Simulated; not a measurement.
Values are calculated unless marked as measured or tabulated.
Nd V, 56 electrons, occupied as [Xe] 4f2. Level of theory: Dirac Kohn-Sham, PW91, spin-unpolarised, spherical densities, finite nucleus; open shells fill j = l - 1/2 first; Fermi nuclear charge, rms radius 4.9123 fm (a radial shooting solver on a logarithmic mesh with Libxc functionals).

X-ray form factor f0, the Fourier transform of the density (f0(0) = 56):

sin(theta)/lambda (1/angstrom),f0 (electrons)
0.05,55.386
0.1,53.654
0.15,51.088
0.2,48.055
0.25,44.896
0.3,41.859
0.4,36.588
0.5,32.387
0.6,28.926
0.8,23.439
1,19.595
1.25,16.511
1.5,14.301
2,10.499

Timing: the run behind this took 0.18 s of wall time on one thread (processor not recorded).
